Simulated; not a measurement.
C3H7NSi can be A, `C#CN(C)[SiH3]`, or B, `C=C=C(N)[SiH3]`.

Calculated with an electronic-structure code (gas phase, PBE0-D4/def2-TZVP geometries, no zero-point term in ΔE). CCSD(T)/CBS is the MP2 limit (def2-TZVPP, def2-QZVPP) plus CCSD(T) − MP2 in def2-TZVPP, frozen cores. DFT in def2-TZVPP. B3LYP here is the variant with VWN-RPA as its local correlation; programs differ in this. Each species was taken in one conformer, which may not be the lowest.

(1) Which isomer does CCSD(T)/CBS put lower? Give the gap. (Estimate.)

(2) Give E(B) − E(A) in kcal/mol with ωB97M-V, B2PLYP, HF/def2-TZVPP, B3LYP-D4, BLYP-D4, CCSD(T)/def2-SVP, B3LYP. (Best estimate.)

(3) Does the order hold for the free energy at 298.15 K (harmonic terms from PBE0-D4)? (Estimate.)

Largest T1 diagnostic: 0.013.

## Answers

(1) The program gave: A, by 0.2 kcal/mol. So small a gap doesn't settle the order.

(2) The calculation gave: ωB97M-V -0.9, B2PLYP 0.3, HF/def2-TZVPP 4.0, B3LYP-D4 -2.0, BLYP-D4 -3.6, CCSD(T)/def2-SVP 0.8, B3LYP -2.3. The order is the other way round with ωB97M-V, B3LYP-D4, BLYP-D4, B3LYP.

(3) The program gave: Yes: G(B) − G(A) = +1.0 kcal/mol, for one conformer each.

Leaving LDA and LC-ωPBE aside and taking each functional with its dispersion term where it has one, the values, not all of them listed here, spread over 6.2 kcal/mol, from PBE-D4 to BHLYP-D4. From BLYP to BHLYP (50 % exact exchange), in def2-TZVPP and without D4, E(B) − E(A) moves by +4.3 kcal/mol.

Wall times of runs on species here (12 atoms): BLYP-D4/def2-TZVPP single point (2 runs), 0.8 to 2.6 s each; BHLYP-D4/def2-TZVPP single point (2 runs), 1.1 to 3.7 s each; wB97M-V/def2-TZVPP single point (2 runs), 3.5 to 12 s each; PBE0-D4/def2-TZVP vibrational analysis (2 runs), 60 s to 2.2 min each. They ran on 4 threads of AMD EPYC 7R13 or AMD EPYC 9R45. The hosts were shared, and the program was a development build.
